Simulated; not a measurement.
## Cost against result

The pair of Ag⁺ (SMILES [Ag+], atom 1) and CH$_{2}$O$_{2}$ (SMILES OC=O, atoms 2–6), both closed shells, in one local arrangement (a lower one may exist), relaxed at PBE0-D4/def2-TZVP:

```xyz
6
angstrom
Ag -0.4331 -0.4393 -2.8004
O 0.3664 0.3576 1.4162
C -0.1800 -0.1594 0.3654
O 0.1496 0.1240 -0.7784
H 1.0637 0.9924 1.1757
H -0.9666 -0.8754 0.6216
```

Interaction energies are counterpoise-corrected; the time is that of the whole pair.

Computed with an electronic-structure code (basis: as named in each row); correlated methods freeze the cores. Filled d shells of the heavier atoms are correlated. Core potentials replace the inner electrons of the atoms past krypton. B3LYP uses VWN-RPA correlation. Extrapolation: Hartree–Fock as exp(−7.88 √X), correlation as X^−2.97.

Times are rough, for one single point on 4 threads of a shared host (AMD EPYC 9R45).

The estimate by CCSD(T) at an estimated basis limit (MP2 extrapolated from triple and quadruple zeta, plus CCSD(T) − MP2 in triple zeta) is -1.521 eV.

```csv
method,basis,time (s),interaction energy (eV),method less estimate
SPW92,def2-SVP,under 1,-2.137,-0.616
PBE-D4,def2-SVP,under 1,-1.758,-0.237
PBE0-D4,def2-SVP,under 1,-1.625,-0.103
PBE-D4,def2-TZVPPD,under 1,-1.683,-0.162
revPBE-D4,def2-TZVPPD,under 1,-1.558,-0.036
BLYP-D4,def2-TZVPPD,under 1,-1.681,-0.160
PBE0-D4,def2-TZVPPD,under 1,-1.566,-0.044
B3LYP-D4,def2-TZVPPD,1,-1.604,-0.083
HSE06-D4,def2-TZVPPD,1,-1.563,-0.042
wB97M-V,def2-SVP,1,-1.580,-0.058
r2SCAN-D4,def2-TZVPPD,1,-1.707,-0.186
B2PLYP,def2-TZVPPD,2,-1.492,0.030
CCSD(T),def2-SVP,2,-1.358,0.163
wB97X-V,def2-TZVPPD,2,-1.521,0.001
wB97M-V,def2-TZVPPD,2,-1.509,0.013
B97M-V,def2-TZVPPD,3,-1.633,-0.112
MP2,def2-QZVPPD,4,-1.504,0.017
CCSD(T),def2-TZVPPD,45,-1.391,0.130
```

No T1 diagnostic of these runs exceeds 0.018.
